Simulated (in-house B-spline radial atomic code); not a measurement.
Whole-atom quantities along the 44-electron series, configuration [Kr] 4d8. Breit and QED terms are first order and not part of the total energy; the density at the nucleus is averaged over the nuclear charge. Computed with an all-electron radial atomic-structure program (B-spline basis): Dirac-Hartree-Fock, average of the configuration, finite nuclei.

For ions that NIST doesn't list, the configuration is carried over from the isoelectronic series.

```csv
ion,Z,E/Z² (Eh),Σ<r²> (bohr²),n(0)/Z³ (bohr⁻³),Lamb diamagnetic shielding (ppm),repulsion over attraction,Breit energy (eV),vacuum polarisation (eV),Dirac less non-relativistic energy (Eh)
Mt65+,109,-3.4047,1.3704,17.228,17028.7,0.065324,1821.92,-645.6,-5508.54
Ds66+,110,-3.423,1.3349,18.224,17365.2,0.064363,1887.5,-689.47,-5775.33
Rg67+,111,-3.4417,1.3006,19.382,17713.6,0.063401,1955.43,-737.14,-6055.11
Cn68+,112,-3.4608,1.2675,20.568,18072.3,0.062445,2025.65,-788.05,-6347.17
Fl70+,114,-3.5001,1.2045,23.232,18826.4,0.060539,2173.61,-901.88,-6972.39
Mc71+,115,-3.5205,1.1745,24.779,19224.2,0.059585,2251.69,-965.89,-7307.51
Lv72+,116,-3.5412,1.1455,26.367,19635.1,0.058637,2332.52,-1034.34,-7657.47
Ts73+,117,-3.5625,1.1174,28.135,20062.3,0.057687,2416.44,-1108.61,-8024.43
Og74+,118,-3.5843,1.0901,30.044,20505.9,0.056737,2503.55,-1188.82,-8408.74
```

Problem. With what power of Z does the column «Breit energy (eV)» change over this range?

Solution. A fit of the logarithm of its size against log Z from Z = 109 to 118 has slope 4.00.

Run times: 18 timed runs behind this took 0.04 to 0.72 s of wall time each (median 0.26 s), on one thread (processor not recorded).
